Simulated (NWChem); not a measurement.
Isomers of C4H4O2, each optimised at PBE0/def2-SVP with NWChem, gas phase unless a solvent is named. Flexible species stand in one conformer each, which need not be the lowest. 

A: C#CC1OCO1
B: O=C1CC=CO1
C: O=C[C@@H]1C=CO1
D: C1=COCC1=O

Q: Rank them by orbital gap (eV), PBE0/def2-SVP, lowest first.

A: D (5.96), C (6.16), B (6.78), A (7.48)
